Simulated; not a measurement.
Results at the PBE0-D4/def2-TZVP geometry: size of the dipole moment (PBE/def2-TZVPP) 1.12 D; size of the dipole moment (ωB97M-V/def2-TZVPP) 1.19 D; HOMO–LUMO gap (ωB97M-V/def2-TZVPP) 10.16 eV.

Each molecule was computed in one conformer, which needn't be the lowest.

Problem. Which molecule gave them?
A. `[CH3][GeH]([F])[F]`
B. `C[O][GeH]([CH3])[SeH]`
C. `C[N](C)[Ge]([OH])([N](C)C)[N](C)C`
D. `C[O][GeH2][C]#N`

Solution. C. The others give `[CH3][GeH]([F])[F]`: 3.03, 3.17, 14.05; `C[O][GeH2][C]#N`: 4.53, 4.72, 11.92; `C[O][GeH]([CH3])[SeH]`: 2.04, 2.10, 11.16.

Wall times of runs on species here: PBE0-D4/def2-TZVP vibrational analysis (2 runs), 97 s to 2.3 min each. They ran on 2 to 4 threads (processor not recorded). Development build of the program.
